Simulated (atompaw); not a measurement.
# Logarithmic derivatives: Fe (Z = 26), PAW (atompaw)

atompaw 4.2.0.5 input, output lines left out:

```
Fe 26
LDA-PW scalarrelativistic loggrid 1500 logderivrange -2 5 176
4 4 3 0 0 0
4 0 1.5
4 1 0
3 2 6.5
0 0 0
c
c
c
v
c
c
v
v
3
3.00 2.40 2.70 1.75
y
0.05
n
y
0.4
n
y
4
n
y
-0.1
y
2.45
n
custom rrkj gramschmidtortho besselshape
4 0 troulliermartins
3.00
3.00
3.00
3.00
1.10
1.10
3.00
3.00
```

The phase is arctan(r·u′/u) with u = r·R(r), unwrapped; energies in Ry, scanned from -2 to 5 Ry. A pole is an energy at which the radial function vanishes at the test radius. The pseudo phase is shifted by a multiple of π to meet the all-electron one at the reference energy, and phase errors are pseudo minus all-electron; the curves can meet again beyond the range given. Levels narrower than the energy grid can be missing from the lists of poles.

Question: For each channel, where are the poles, and over which energies does the pseudopotential scatter like the atom?

Answer:

```csv
channel,radius (bohr),reference energy (Ry),"poles, all-electron","poles, pseudo",unbroken range about the reference energy with phases within 0.05 rad,phase error 1 Ry above the reference energy (rad)
s,3.02,-0.36,0.67,"0.67, 3.39",below 2.1,-0.000
p,3.02,-0.09,1.47,1.47,below 3.0,-0.000
d,3.02,-0.42,"-0.35, 2.95","-0.35, 2.95",the whole range,-0.001
f,3.02,-0.10,3.63,3.66,below 4.8,+0.000
```

Phases in the f channel:

| E (Ry) | all-electron | pseudo |
| --- | --- | --- |
| -2.00 | 1.379 | 1.380 |
| -1.76 | 1.372 | 1.372 |
| -1.52 | 1.363 | 1.363 |
| -1.28 | 1.353 | 1.353 |
| -1.04 | 1.341 | 1.341 |
| -0.80 | 1.328 | 1.328 |
| -0.56 | 1.312 | 1.312 |
| -0.32 | 1.293 | 1.293 |
| -0.08 | 1.269 | 1.269 |
| 0.16 | 1.239 | 1.239 |
| 0.40 | 1.200 | 1.200 |
| 0.64 | 1.146 | 1.146 |
| 0.88 | 1.067 | 1.067 |
| 1.12 | 0.942 | 0.943 |
| 1.36 | 0.722 | 0.723 |
| 1.60 | 0.302 | 0.305 |
| 1.84 | -0.343 | -0.341 |
| 2.08 | -0.864 | -0.864 |
| 2.32 | -1.145 | -1.145 |
| 2.56 | -1.300 | -1.300 |
| 2.80 | -1.397 | -1.396 |
| 3.04 | -1.463 | -1.462 |
| 3.28 | -1.513 | -1.511 |
| 3.52 | -1.554 | -1.551 |
| 3.76 | -1.590 | -1.585 |
| 4.00 | -1.624 | -1.615 |
| 4.24 | -1.658 | -1.645 |
| 4.48 | -1.696 | -1.674 |
| 4.72 | -1.742 | -1.706 |
| 4.96 | -1.804 | -1.742 |

Time and hardware: the atompaw run behind this took 14 s on one thread (processor not recorded).
